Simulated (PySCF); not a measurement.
Isomers of C2H11FSSi4, mass 197.964 u with the commonest isotopes. Level of theory: PBE0/pcSseg-1 in PySCF (dipole) on a GFN2-xTB geometry, gas phase. One conformer each, none proved a minimum here; rigid rotors.

Question: Order these by rotational constant A, largest first.
A. `[F:1][C@@H:2]([SiH3:3])[CH2:4][SiH:5]1[SiH2:6][S:7][SiH2:8]1` with F1–C2–C4–Si5 50°, C2–C4–Si5–Si6 -72°
B. `[F:1][C@@H:2]([SiH3:3])[C@H:4]1[SiH2:5][SiH2:6][S:7][SiH2:8]1` with F1–C2–C4–Si5 -57°, C2–C4–Si5–Si6 158°, C4–Si5–Si6–S7 -11°, Si5–Si6–S7–Si8 -11°, Si6–S7–Si8–C4 31°
C. `[F:1][C@@H:2]1[CH2:3][Si@@H:4]([SiH2:5][S:6][SiH3:7])[SiH2:8]1` with C3–Si4–Si5–S6 153°, Si4–Si5–S6–Si7 -174°, F1–C2–C3–Si4 -129°, C2–C3–Si4–Si5 -116°, C3–Si4–Si8–C2 -5°, F1–C2–Si8–Si4 126°
D. `[F:1][C@@:2]1([SiH3:3])[CH2:4][SiH2:5][Si@@H:6]1[S:7][SiH3:8]` with Si5–Si6–S7–Si8 -160°, F1–C2–C4–Si5 98°, C2–C4–Si5–Si6 9°, C4–Si5–Si6–S7 106°, F1–C2–Si6–Si5 -102°
E. `[F:1][CH2:2][SiH2:3][Si@@:4]1([SiH3:5])[SiH2:6][CH2:7][S:8]1` with F1–C2–Si3–Si4 -33°, C2–Si3–Si4–Si5 -55°

Answer: C (2334 MHz), A (1871 MHz), B (1560 MHz), D (1071 MHz), E (1015 MHz).

Question: Order these by dipole moment, smallest first.
A. `[F:1][C@@:2]1([SiH3:3])[CH2:4][SiH2:5][Si@@H:6]1[S:7][SiH3:8]` with Si5–Si6–S7–Si8 -160°, F1–C2–C4–Si5 98°, C2–C4–Si5–Si6 9°, C4–Si5–Si6–S7 106°, F1–C2–Si6–Si5 -102°
B. `[F:1][CH2:2][SiH2:3][Si@@:4]1([SiH3:5])[SiH2:6][CH2:7][S:8]1` with F1–C2–Si3–Si4 -33°, C2–Si3–Si4–Si5 -55°
C. `[F:1][C@@H:2]1[CH2:3][Si@@H:4]([SiH2:5][S:6][SiH3:7])[SiH2:8]1` with C3–Si4–Si5–S6 153°, Si4–Si5–S6–Si7 -174°, F1–C2–C3–Si4 -129°, C2–C3–Si4–Si5 -116°, C3–Si4–Si8–C2 -5°, F1–C2–Si8–Si4 126°
D. `[F:1][C@@H:2]([SiH3:3])[CH2:4][SiH:5]1[SiH2:6][S:7][SiH2:8]1` with F1–C2–C4–Si5 50°, C2–C4–Si5–Si6 -72°
E. `[F:1][C@@H:2]([SiH3:3])[C@H:4]1[SiH2:5][SiH2:6][S:7][SiH2:8]1` with F1–C2–C4–Si5 -57°, C2–C4–Si5–Si6 158°, C4–Si5–Si6–S7 -11°, Si5–Si6–S7–Si8 -11°, Si6–S7–Si8–C4 31°

Answer: A (0.59 D), B (1.25 D), C (2.13 D), E (2.62 D), D (4.32 D).

Question: Order these by radius of gyration √(Σ m r²/M), smallest first.
A. `[F:1][C@@H:2]([SiH3:3])[CH2:4][SiH:5]1[SiH2:6][S:7][SiH2:8]1` with F1–C2–C4–Si5 50°, C2–C4–Si5–Si6 -72°
B. `[F:1][C@@H:2]1[CH2:3][Si@@H:4]([SiH2:5][S:6][SiH3:7])[SiH2:8]1` with C3–Si4–Si5–S6 153°, Si4–Si5–S6–Si7 -174°, F1–C2–C3–Si4 -129°, C2–C3–Si4–Si5 -116°, C3–Si4–Si8–C2 -5°, F1–C2–Si8–Si4 126°
C. `[F:1][C@@:2]1([SiH3:3])[CH2:4][SiH2:5][Si@@H:6]1[S:7][SiH3:8]` with Si5–Si6–S7–Si8 -160°, F1–C2–C4–Si5 98°, C2–C4–Si5–Si6 9°, C4–Si5–Si6–S7 106°, F1–C2–Si6–Si5 -102°
D. `[F:1][C@@H:2]([SiH3:3])[C@H:4]1[SiH2:5][SiH2:6][S:7][SiH2:8]1` with F1–C2–C4–Si5 -57°, C2–C4–Si5–Si6 158°, C4–Si5–Si6–S7 -11°, Si5–Si6–S7–Si8 -11°, Si6–S7–Si8–C4 31°

Answer: C (2.413 Å), D (2.501 Å), A (2.767 Å), B (2.985 Å).

| SMILES | point group | Ia (u·Å²) | Ib (u·Å²) | Ic (u·Å²) | κ | μa (D) | μb (D) | μc (D) |
| --- | --- | --- | --- | --- | --- | --- | --- | --- |
| F[C@@]1([SiH3])C[SiH2][Si@@H]1S[SiH3] | C1 | 471.74 | 774.70 | 1058.51 | -0.41 | 0.11 | 0.23 | 0.53 |
| F[C@@H]([SiH3])C[SiH]1[SiH2]S[SiH2]1 | C1 | 270.11 | 1299.18 | 1461.98 | -0.94 | 3.60 | 2.22 | 0.86 |
| F[C@@H]([SiH3])[C@H]1[SiH2][SiH2]S[SiH2]1 | C1 | 323.88 | 985.53 | 1167.52 | -0.86 | 2.04 | 1.09 | 1.22 |
| F[C@@H]1C[Si@@H]([SiH2]S[SiH3])[SiH2]1 | C1 | 216.49 | 1608.43 | 1703.53 | -0.98 | 1.58 | 1.14 | 0.87 |
| FC[SiH2][Si@@]1([SiH3])[SiH2]CS1 | C1 | 498.14 | 860.55 | 945.92 | -0.78 | 0.91 | 0.76 | 0.40 |

Run times: 5 timed runs behind this (PBE0/pcSseg-1 NMR shielding; inputs of 19 atoms) took 58 s to 2.4 min of wall time each (median 62 s), on one thread of various Arm Neoverse and Intel Xeon processors. The hosts were shared, so the times are rough.
